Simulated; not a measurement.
Results of a calculation; reference values are marked as such.
Species: Ts I. Configuration: [Rn] 5f14 6d10 7s2 7p5 (a chosen configuration; the ground configuration is not known).

Code: a radial shooting solver on a logarithmic mesh with Libxc functionals. Model: scalar-relativistic Kohn-Sham, LDA (Slater exchange, Perdew-Wang correlation), spin-polarised, spherical densities, finite nucleus; open shells are filled with parallel spins first (spin-orbit coupling, left out, can overturn this in heavy ions); Fermi nuclear charge, rms radius 6.13 fm (estimated from 0.836 A^(1/3) + 0.57 fm).

Energy parts (eV):
| part | energy |
|---|---|
| total | -1438486.09 |
| kinetic | 1986954.54 |
| electron-nucleus | -3908331.56 |
| Hartree | 502445.54 |
| exchange-correlation | -19554.60 |

Orbitals (lengths in bohr, moments of r in powers of bohr; r(90%) holds 90 % of the orbital's charge):
| orbital | occ. | eigenvalue (eV) | r(90%) | <r> | <r^4> | <1/r> |
|---|---|---|---|---|---|---|
| 1s up | 1 | -217117.1 | 0.0173 | 0.008973 | 4.642e-08 | 211.5 |
| 1s down | 1 | -217117.1 | 0.0173 | 0.008973 | 4.642e-08 | 211.5 |
| 2s up | 1 | -45239.77 | 0.0601 | 0.03776 | 5.459e-06 | 49.85 |
| 2s down | 1 | -45239.76 | 0.0601 | 0.03776 | 5.459e-06 | 49.85 |
| 2p up | 3 | -32816.05 | 0.0647 | 0.03921 | 7.370e-06 | 33.37 |
| 2p down | 3 | -32816.04 | 0.0647 | 0.03921 | 7.370e-06 | 33.37 |
| 3s up | 1 | -12268.56 | 0.147 | 0.09928 | 0.0001971 | 17.49 |
| 3s down | 1 | -12268.55 | 0.147 | 0.09928 | 0.0001971 | 17.49 |
| 3p up | 3 | -8975.969 | 0.166 | 0.1105 | 0.0003178 | 13.09 |
| 3p down | 3 | -8975.962 | 0.166 | 0.1105 | 0.0003178 | 13.09 |
| 3d up | 5 | -7162.118 | 0.159 | 0.1026 | 0.0002613 | 11.66 |
| 3d down | 5 | -7162.112 | 0.159 | 0.1026 | 0.0002613 | 11.66 |
| 4s up | 1 | -3594.968 | 0.303 | 0.2117 | 0.003655 | 7.608 |
| 4s down | 1 | -3594.959 | 0.303 | 0.2117 | 0.003655 | 7.608 |
| 4p up | 3 | -2531.828 | 0.348 | 0.2417 | 0.006347 | 5.982 |
| 4p down | 3 | -2531.819 | 0.348 | 0.2417 | 0.006347 | 5.982 |
| 4d up | 5 | -1843.787 | 0.367 | 0.2500 | 0.007755 | 5.320 |
| 4d down | 5 | -1843.778 | 0.367 | 0.2500 | 0.007755 | 5.320 |
| 4f up | 7 | -1229.137 | 0.358 | 0.2361 | 0.006841 | 4.944 |
| 4f down | 7 | -1229.128 | 0.358 | 0.2361 | 0.006841 | 4.944 |
| 5s up | 1 | -985.0817 | 0.582 | 0.4140 | 0.05079 | 3.627 |
| 5s down | 1 | -985.0663 | 0.582 | 0.4140 | 0.05079 | 3.627 |
| 5p up | 3 | -625.7932 | 0.686 | 0.4853 | 0.09763 | 2.894 |
| 5p down | 3 | -625.7772 | 0.686 | 0.4853 | 0.09763 | 2.894 |
| 5d up | 5 | -370.3904 | 0.781 | 0.5441 | 0.1623 | 2.478 |
| 5d down | 5 | -370.3710 | 0.781 | 0.5441 | 0.1623 | 2.478 |
| 6s up | 1 | -206.5600 | 1.15 | 0.8212 | 0.7773 | 1.696 |
| 6s down | 1 | -206.5217 | 1.15 | 0.8212 | 0.7772 | 1.696 |
| 5f up | 7 | -140.2537 | 0.931 | 0.6253 | 0.3249 | 2.067 |
| 5f down | 7 | -140.2289 | 0.931 | 0.6252 | 0.3249 | 2.067 |
| 6p up | 3 | -103.3630 | 1.45 | 1.024 | 1.940 | 1.300 |
| 6p down | 3 | -103.3172 | 1.45 | 1.024 | 1.937 | 1.300 |
| 6d up | 5 | -31.4045 | 1.97 | 1.351 | 6.676 | 0.9615 |
| 6d down | 5 | -31.2805 | 1.97 | 1.348 | 6.598 | 0.9634 |
| 7s up | 1 | -24.9682 | 2.67 | 1.871 | 22.50 | 0.6925 |
| 7s down | 1 | -24.6476 | 2.67 | 1.865 | 22.27 | 0.6951 |
| 7p up | 3 | -6.5648 | 4.21 | 2.838 | 137.0 | 0.4441 |
| 7p down | 2 | -6.1334 | 4.26 | 2.857 | 143.5 | 0.4423 |

The highest occupied level is 7p down at -6.133 eV. The spin density at the nucleus is -49.64 e/bohr^3 (1s -2.23, 2s 0.91, 3s 0.48, 4s 0.02, 5s 0.05, 6s -0.96, 7s -47.90). The electron density at the nucleus is 6.484e+07 e/bohr^3 (large components only). Summed over all electrons, <r^2> = 97.24 bohr^2, which gives a Langevin (diamagnetic) susceptibility term of -77 x 10^-6 cm^3/mol. The density falls to 0.001 e/bohr^3 at r = 4.85 bohr.

The calculation behind this needed 0.37 s of wall time on one thread (processor not recorded).
